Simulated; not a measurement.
Program: an electronic-structure code. Geometries: PBE0-D4/def2-TZVP. ΔE: electronic, gas phase. CBS: MP2 limit from def2 TZ/QZ plus the TZ coupled-cluster correction, frozen cores. This one scheme is used for every species. Functionals use def2-TZVPP. B3LYP here is the variant with VWN-RPA as its local correlation; programs differ in this. HSE06 is defined as in plane-wave codes. For Ge outer-core shells are correlated without core-valence functions, which leaves a few kJ/mol of doubt a bond. Scalar relativity is left out up to krypton.

Reaction (ligand exchange at a Ge–C bond): `[CH3][GeH]1[CH2][O]1` + H–F → `[F][GeH]1[CH2][O]1` + CH₄

| level | ΔE (kJ/mol) | difference from CCSD(T)/CBS |
| --- | --- | --- |
| LDA (SPW92) | -55.8 | -1.0 |
| PBE-D4 | -62.1 | -7.3 |
| revPBE-D4 | -61.2 | -6.4 |
| BLYP-D4 | -72.8 | -18.0 |
| r2SCAN-D4 | -70.7 | -15.9 |
| B97M-V | -79.3 | -24.5 |
| PBE0-D4 | -58.3 | -3.5 |
| B3LYP-D4 | -69.5 | -14.7 |
| r2SCANh-D4 | -68.1 | -13.3 |
| HSE06-D4 | -58.2 | -3.4 |
| BHLYP-D4 | -70.0 | -15.2 |
| CAM-B3LYP-D4 | -72.3 | -17.5 |
| ωB97X-V | -69.6 | -14.8 |
| ωB97M-V | -66.2 | -11.4 |
| B2PLYP | -70.5 | -15.7 |
| PBE | -65.6 | -10.8 |
| revPBE | -68.2 | -13.4 |
| BLYP | -79.7 | -24.9 |
| r2SCAN | -71.7 | -16.9 |
| PBE0 | -61.4 | -6.6 |
| r2SCANh | -69.2 | -14.4 |
| r2SCAN0 | -65.9 | -11.1 |
| HSE06 | -61.1 | -6.3 |
| BHLYP | -74.8 | -20.0 |
| LC-ωPBE | -66.1 | -11.3 |
| RPA@PBE/def2-TZVPP | -60.8 | -6.0 |
| MP2/def2-SVP | -75.1 | -20.3 |
| CCSD/def2-SVP | -76.7 | -21.9 |
| CCSD(T)/def2-SVP | -76.2 | -21.4 |
| HF/def2-TZVPP | -82.5 | -27.7 |
| MP2/def2-TZVPP | -55.8 | -1.0 |
| SCS-MP2/def2-TZVPP | -64.1 | -9.3 |
| CCSD/def2-TZVPP | -60.7 | -5.9 |
| CCSD(T)/def2-TZVPP | -59.2 | -4.4 |
| HF/def2-QZVPP | -84.7 | -29.9 |
| MP2/def2-QZVPP | -54.1 | 0.7 |
| SCS-MP2/def2-QZVPP | -62.7 | -7.9 |
| HF/CBS(def2) | -85.0 | -30.2 |
| MP2/CBS(def2) | -51.5 | 3.3 |
| CCSD/CBS(def2) | -56.4 | -1.6 |
| CCSD(T)/CBS | -54.8 | 0 |

Largest T1 diagnostic among the species: 0.014.

In def2-TZVPP, CCSD(T) changes the Hartree–Fock value by +23.3 kJ/mol (the triples alone add +1.6 kJ/mol) and MP2 changes it by +26.7 kJ/mol. At CCSD(T), def2-SVP lies −21.4 kJ/mol from the extrapolated value and def2-TZVPP −4.4 kJ/mol.

CCSD(T)/CBS has its own doubt, a few kJ/mol and more with outer-core shells, so smaller differences from it don't rank the levels.

Wall-clock times of runs on species here (2 to 10 atoms): revPBE-D4/def2-TZVPP single point (4 runs), 0.15 to 2.1 s each; BHLYP-D4/def2-TZVPP single point (4 runs), 0.2 to 2.9 s each; r2SCANh-D4/def2-TZVPP single point (4 runs), 0.45 to 4.9 s each; CCSD(T)/def2-SVP single point (4 runs), 0.15 to 6 s each; wB97M-V/def2-TZVPP single point (4 runs), 0.55 to 11 s each; PBE0-D4/def2-TZVP vibrational analysis (4 runs), 1.2 s to 1.8 min each. They ran on 2 to 4 threads of Arm Neoverse V1 or Arm Neoverse V2 (where recorded). Some hosts were shared, so the times are rough. The program was a development build.
